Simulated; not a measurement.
Reactions of `[OH][Al]([F])[ZnH]`.

Computed with an electronic-structure code on PBE0-D4/def2-TZVP structures; ΔE is electronic, products minus reactants. CBS: MP2 limit from def2 TZ/QZ plus the TZ coupled-cluster correction, frozen cores. This one scheme is used for every species, atoms too. Double bonds are as drawn, so ΔE can hold a change between cis and trans. Functionals use def2-TZVPP. No spin–orbit coupling; open shells (•) take unrestricted orbitals. Spin–orbit coupling would lower the free atoms: a little for Al, F, O. Bonds to Se, Zn are less sure, by a few kJ/mol each and by 10 to 20 or more in all where they break to atoms, as the def2 sets lack core-valence functions. Scalar relativity is left out up to krypton. One conformer a species, not always the lowest.

```json
{"reaction": "`[OH][Al]([F])[ZnH]` → `[OH][AlH][Zn][F]`", "CCSD(T)/CBS(def2) (kJ/mol)": "93"}
{"reaction": "`[OH][Al]([F])[ZnH]` + `C/C=C(\\F)[SeH]` → `[OH][Al]([F])[SeH]` + `C/C=[C](/F)[ZnH]`", "CCSD(T)/CBS(def2) (kJ/mol)": "-111"}
{"reaction": "`[OH][Al]([F])[ZnH]` + `[SiH3]OCS` → `S[CH2][ZnH]` + `[OH][Al]([F])[O][SiH3]`", "CCSD(T)/CBS(def2) (kJ/mol)": "-189"}
{"reaction": "`[OH][Al]([F])[ZnH]` → Al• + F• + 2 H• + O• + Zn (atom)", "CCSD(T)/CBS(def2) (kJ/mol)": "1847"}
{"reaction": "`[OH][Al]([F])[ZnH]` + NH₃ → `[NH2][Al]([OH])[F]` + `[ZnH2]`", "CCSD(T)/CBS(def2) (kJ/mol)": "?"}
{"reaction": "`[OH][Al]([F])[ZnH]` + HCl → `[OH][Al]([F])[Cl]` + `[ZnH2]`", "CCSD(T)/CBS(def2) (kJ/mol)": "-114"}
{"reaction": "`[OH][Al]([F])[ZnH]` + `F[SiH3]` → `[F][ZnH]` + `[OH][Al]([F])[SiH3]`", "CCSD(T)/CBS(def2) (kJ/mol)": "?"}
{"reaction": "`[OH][Al]([F])[ZnH]` + `C/N=C/O` → `O/C=[N]/[ZnH]` + `[CH3][Al]([OH])[F]`", "CCSD(T)/CBS(def2) (kJ/mol)": "?"}
{"reaction": "`[OH][Al]([F])[ZnH]` + `BO` → `B[O][Al]([OH])[F]` + `[ZnH2]`", "CCSD(T)/CBS(def2) (kJ/mol)": "-86"}
{"reaction": "`[OH][Al]([F])[ZnH]` + CH₃NH₂ → `C[NH][Al]([OH])[F]` + `[ZnH2]`", "CCSD(T)/CBS(def2) (kJ/mol)": "-47"}
```

Question: Fill in the missing values. (Estimate.)

Answer: Computed: `[OH][Al]([F])[ZnH]` + NH₃ → `[NH2][Al]([OH])[F]` + `[ZnH2]`: -44.1 kJ/mol; `[OH][Al]([F])[ZnH]` + `F[SiH3]` → `[F][ZnH]` + `[OH][Al]([F])[SiH3]`: +63.6 kJ/mol; `[OH][Al]([F])[ZnH]` + `C/N=C/O` → `O/C=[N]/[ZnH]` + `[CH3][Al]([OH])[F]`: -67.6 kJ/mol.

Largest T1 diagnostic: 0.018, for Al•.

Wall times of runs on species here (2 to 10 atoms): PBE0-D4/def2-TZVPP single point (23 runs), 0.2 to 5.5 s each on 2 to 4 threads; PBE0-D4/def2-TZVP relaxation (23 runs), 0.65 s to 1.7 min each on 2 to 4 threads; CCSD(T)/def2-TZVPP single point (16 runs), 0.25 s to 3.8 min each on 2 to 4 threads, plus one NVIDIA H100 GPU for one of the runs; PBE0-D4/def2-TZVP vibrational analysis (21 runs), 1.5 s to 2.8 min each on 2 to 4 threads. They ran on various AMD EPYC, Arm Neoverse and Intel Xeon processors (where recorded). Some hosts and some GPUs were shared with other jobs. The program was a development build.
